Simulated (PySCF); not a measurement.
Spectrum to structure. The calculation used PySCF, TDDFT CAM-B3LYP/def2-SVPD, vertical, gas phase, core orbitals frozen in the response. Geometries: GFN2-xTB, one conformer each.

```csv
state,ν̃ (cm⁻¹),f,"main configurations (H = HOMO, L = LUMO)"
S1,49260,0.0007,"H-1→L (69%), H-1→L+1 (16%)"
S2,52240,0.075,H→L (98%)
S3,56000,0.341,H→L+1 (97%)
S4,58890,0.052,"H→L+2 (77%), H→L+3 (11%), H→L+5 (9%)"
S5,62740,0.0015,"H→L+3 (72%), H→L+5 (13%)"
S6,63910,0.0061,"H-2→L (62%), H-2→L+1 (14%), H-1→L (10%)"
S7,65830,0.0006,"H→L+5 (66%), H→L+2 (15%), H→L+3 (9%)"
S8,66200,0.0016,"H-2→L+1 (58%), H-1→L (11%), H-4→L (11%)"
```

Question: Which candidate is it? All have the formula C6H7FO.
A. `C=C[C@@H]1CC(F)=CO1`
B. `C=CC1(C(=O)F)CC1`
C. `C#C/C(C)=C(\F)OC`
D. `C=C(C)CC(F)=C=O`

Answer: B. Its S1, at 6.11 eV, is the highest among the candidates; the nearest of the others has S1 at 5.70 eV. S1 is HOMO-1→LUMO (69%), HOMO-1→LUMO+1 (16%). Löwdin shares by element: HOMO carbon 78% or more (atoms not listed hold the other 21%); LUMO carbon 44% or more, oxygen 24% (atoms not listed hold the other 32%). At the same level the other candidates give, for their lowest levels:
- `C#C/C(C)=C(\F)OC`: 5.70 eV (f 0.427); 5.78 eV (f 0.000); 5.82 eV (f 0.000); 6.14 eV (f 0.000); 6.67 eV (f 0.027); T1 3.52 eV; HOMO -7.43, LUMO 0.99 eV
- `C=C(C)CC(F)=C=O`: 2.55 eV (f 0.001); 5.45 eV (f 0.018); 6.05 eV (f 0.006); 6.43 eV (f 0.075); 7.04 eV (f 0.034); T1 2.09 eV; HOMO -8.07, LUMO -0.86 eV
- `C=C[C@@H]1CC(F)=CO1`: 5.70 eV (f 0.021); 6.05 eV (f 0.024); 6.36 eV (f 0.091); 6.52 eV (f 0.002); 6.97 eV (f 0.015); T1 3.98 eV; HOMO -7.61, LUMO 0.98 eV

The values belong to the conformer `[CH2:1]=[CH:2][C:3]1([C:4](=[O:5])[F:6])[CH2:7][CH2:8]1`: C1–C2–C3–C4 180°, C2–C3–C4–O5 0°.
Triplets come from the Tamm–Dancoff approximation.

Cost: 4 timed runs behind this (TDDFT CAM-B3LYP/def2-SVPD; inputs of 15 atoms) needed 56 s to 2 min of wall time each, on one thread of Arm Neoverse N1 or Arm Neoverse V2 (where recorded). Some hosts were shared with other jobs.
